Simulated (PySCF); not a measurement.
C₂H₅FSi₂, SMILES C#C[Si@@H](F)[SiH3]. Heavy atoms are numbered as in [CH:1]#[C:2][Si@@H:3]([F:4])[SiH3:5]. Hydrogens are named by the atom that carries them.

Geometry: B3LYP-D3(BJ)/def2-SVP. The structure was generated by enumeration; whether it is a known compound was not checked.

Method: PBE/def2-TZVP (PySCF).

ESP charges are fitted to the potential on shells at 1.4 to 2.0 van der Waals radii. Atomic charges (e), one atom of each kind:

| atom | meta-Löwdin | ESP fit | IAO | Löwdin | Mulliken |
|---|---|---|---|---|---|
| C1 (CH) | -0.13 | -0.33 | -0.16 | -0.07 | -0.13 |
| C2 | -0.29 | -0.11 | -0.34 | -0.20 | -0.15 |
| Si3 (SiH) | 0.82 | 0.46 | 0.94 | 0.08 | 0.45 |
| F4 | -0.48 | -0.24 | -0.52 | 0.01 | -0.29 |
| Si5 (SiH3) | 0.15 | -0.03 | 0.23 | 0.13 | -0.01 |
| H on C1 | 0.18 | 0.30 | 0.21 | 0.13 | 0.17 |
| H on Si3 | -0.09 | -0.07 | -0.12 | -0.02 | -0.03 |
| H on Si5 | -0.05 | 0.00 | -0.08 | -0.02 | -0.01 |

### Question
Give the Mayer and Wiberg (Löwdin basis) orders of the bonds. (An estimate is asked for; the answer gives what the named calculation found.)

### Answer

```csv
bond,Mayer,Wiberg
C1–C2,2.62,2.98
C2–Si3,1.05,1.19
Si3–F4,1.14,1.70
Si3–Si5,0.93,1.09
```
